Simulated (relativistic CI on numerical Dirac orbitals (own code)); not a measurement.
# Sensitivity of the levels of Fl13+ to α and to the nuclear radius

Computed by Dirac-Coulomb-Breit CI, separate exchange-only KLI orbitals for each configuration, derivatives by finite differences, unscaled Slater integrals, QED left out (own radial code, finite nucleus).

Configurations in the expansion (outside the closed core [Xe] 4f14 5d10 5f14 6s2): 6p6 6d, 6p6 7s, 6p6 6f, 6p5 6d2, 6p6 7p, 6p5 6d 6f, 6p6 7d. Double excitations out of closed p, d and f shells are left out; levels of such configurations are missing from the list, as are those of other unlisted configurations, and high levels can miss mixing partners.

With x = (α/α₀)² − 1 an excitation energy changes as ω = ω₀ + qx; K = 2q/ω₀ is the relative enhancement. Terms are leading LS components, so labels can repeat. The field-shift factor is F = δν/δ⟨r²⟩ for the transition from the lowest level.

Lowest level 6p6 6d 2D_3/2.

```csv
Level,ω₀ (cm⁻¹),q (cm⁻¹),F (GHz/fm²)
6p6 6d 2D_5/2,52887,44880,67.2
6p6 7s 2S_1/2,238771,-378700,3400
6p6 7p 2P°_1/2,377805,-328900,977
6p5 6d2 4D°_3/2,444182,23260,202
6p5 6d2 4D°_1/2,444572,27520,206
6p5 6d2 4F°_5/2,455322,24570,206
6p5 6d2 4G°_7/2,462196,22580,203
6p5 6d2 4P°_3/2,483316,27820,210
6p5 6d2 4D°_5/2,489532,65740,265
6p5 6d2 4D°_7/2,500390,68110,269
6p5 6d2 4G°_9/2,501133,67160,269
6p5 6d2 2D°_3/2,507425,68560,268
6p5 6d2 4P°_5/2,508449,68220,271
6p5 6d2 2H°_11/2,513441,69510,276
6p5 6d2 2G°_7/2,515891,65890,269
6p5 6d2 2S°_1/2,522414,68340,267
6p6 6f 2F°_5/2,525180,47320,261
6p5 6d2 2F°_7/2,529066,67950,275
6p5 6d2 4D°_5/2,533548,59260,272
6p5 6d2 2D°_3/2,534433,67050,273
6p6 7p 2P°_3/2,536813,-42640,309
6p5 6d2 2G°_9/2,537166,69640,278
6p6 6f 2F°_7/2,546438,62120,294
```

At this charge energies of transitions that change n are usually good to better than 1 %, and those within a shell (Δn = 0) to a few per cent. Levels and lines within the n = 5 or 6 shells can be off by up to 10 % or somewhat more, and those that change n by about 2 %, since core polarisation is missing.

Which transition from the lowest level has the largest |K|?

6p6 7s 2S_1/2 at 238771 cm⁻¹, K = -3.17.
